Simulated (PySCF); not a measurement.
**A survey of 19F NMR shifts**

- shielding tensors at PBE0/pcSseg-1 (GIAO)
- GFN2-xTB structure
- code: PySCF 2.14.0 with density-fitted response routines
- no solvent model, one computed conformer, non-relativistic Hamiltonian, averaged over atoms made equivalent by symmetry, fast rotation or ring inversion

Shieldings were converted by a linear fit to measured shifts: 19F: δ = 146.13 − 0.903σ +14.6 on sp3 carbon (rms 6.0 ppm, 223 shifts, 7.0 ppm with the 5 outliers that the fit left out vs CFCl3, solution or neat liquid). Occasional misses reach two or three times the rms, and more in compound classes unlike the fitted ones.

Problem. Give the 19F shifts of `C#C/C(C)=C(\[SiH3])CF`, `COC/C(=C\CF)OC`.

Solution. 
```
             compound                environment  δ (ppm)
C#C/C(C)=C(\[SiH3])CF  fluorine on an sp3 carbon   -212.1
       COC/C(=C\CF)OC  fluorine on an sp3 carbon   -216.4
```

Problem. Match the shifts -91.3, -129.0, -145.7, -218.1 ppm to `C#C[C@@]1(F)CC[SiH2]C1`, `CCC1=C[SiH2]C=C1F`, `C#C[C@@H]1C[SiH2][C@H](F)C1`, `C[SiH2]/C(F)=C1\C=CC1`.

Solution. -91.3: CCC1=C[SiH2]C=C1F (vinylic fluorine); -129.0: C[SiH2]/C(F)=C1\C=CC1 (vinylic fluorine); -145.7: C#C[C@@]1(F)CC[SiH2]C1 (fluorine on an sp3 carbon); -218.1: C#C[C@@H]1C[SiH2][C@H](F)C1 (fluorine on an sp3 carbon).

Run times: 6 timed runs behind this (PBE0/pcSseg-1 NMR shielding; inputs of 17 to 20 atoms) took 31 to 68 s of wall time each (median 54 s), on one thread of Arm Neoverse N1 or Arm Neoverse V1. The hosts were shared with other jobs.
